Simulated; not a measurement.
Two structures, one formula

The two ends of one reaction step of CH$_{7}$NO$_{2}$Si, closed shell (PBE0-D4/def2-TZVP).

A:

Si1  (-0.863, 1.176, 0.391)
N2  (-0.139, -0.560, -0.483)
C3  (0.163, -1.631, 0.469)
H4  (-0.817, -0.861, -1.176)
O5  (-0.411, 1.997, -1.038)
O6  (0.567, 1.373, 1.261)
H7  (0.690, -0.261, -0.990)
H8  (-0.751, -1.891, 1.004)
H9  (0.882, -1.249, 1.193)
H10  (0.564, -2.522, -0.019)
H11  (-1.114, 2.535, -1.405)
H12  (1.229, 1.893, 0.793)
(Å)

B:

```tsv
atom	x (Å)	y (Å)	z (Å)
Si1	-0.8326	0.7607	-0.1889
N2	0.3727	-0.4135	-0.4987
C3	0.6916	-1.5279	0.3713
H4	-2.2449	0.3400	-0.2732
O5	-0.6789	1.9188	-1.3401
O6	-0.6634	1.2628	1.3641
H7	0.5884	-0.5927	-1.4674
H8	0.4201	-1.2778	1.3988
H9	1.7641	-1.7462	0.3614
H10	0.1570	-2.4483	0.1072
H11	0.2002	2.2657	-1.4996
H12	0.2256	1.4582	1.6650
```

Program: an electronic-structure code. Basis: def2-TZVPP. Cores are frozen in the correlated methods. B3LYP uses VWN-RPA correlation.

(1) Which structure is lower at CCSD(T), and by how much? (An estimate is asked for; the value comes from the calculation.)

The T1 diagnostic stays at or below 0.013.

## Answers

(1) By the calculation: B, by 34.64 kcal/mol (electronic energy, against the other). By their contacts, A is CH₇NO₂Si ([CH3][NH2][Si]([OH])[OH]) and B is CH₇NO₂Si ([CH3][NH][SiH]([OH])[OH]).

All methods give the same order:

| method | E(B) − E(A) (kcal/mol) |
| --- | --- |
| SPW92 | -30.15 |
| PBE-D4 | -29.82 |
| BLYP-D4 | -30.00 |
| r2SCAN-D4 | -35.91 |
| B97M-V | -34.60 |
| PBE0-D4 | -33.61 |
| B3LYP-D4 | -33.32 |
| r2SCAN0-D4 | -37.38 |
| BHLYP-D4 | -37.22 |
| CAM-B3LYP-D4 | -35.23 |
| wB97X-V | -35.67 |
| wB97M-V | -32.66 |
| B2PLYP | -35.18 |
| PBE-QIDH | -37.07 |
| RPA on PBE | -33.07 |
| HF | -41.82 |
| MP2 | -37.03 |
| CCSD | -35.68 |
| CCSD(T) | -34.64 |

Labels in which every atom is bracketed show which atoms are joined, not bond orders.

For scale, one of the runs: CCSD(T)/def2-TZVPP, 264 basis functions, launched by `dft run in.yaml --threads 8 --pin off --events-out ev --progress --plain --max-ram 19148MiB`. Time: 110 s of wall clock on 8 CPU threads of an Arm Neoverse V1; the host was shared. Peak host memory: 6.7 GiB.
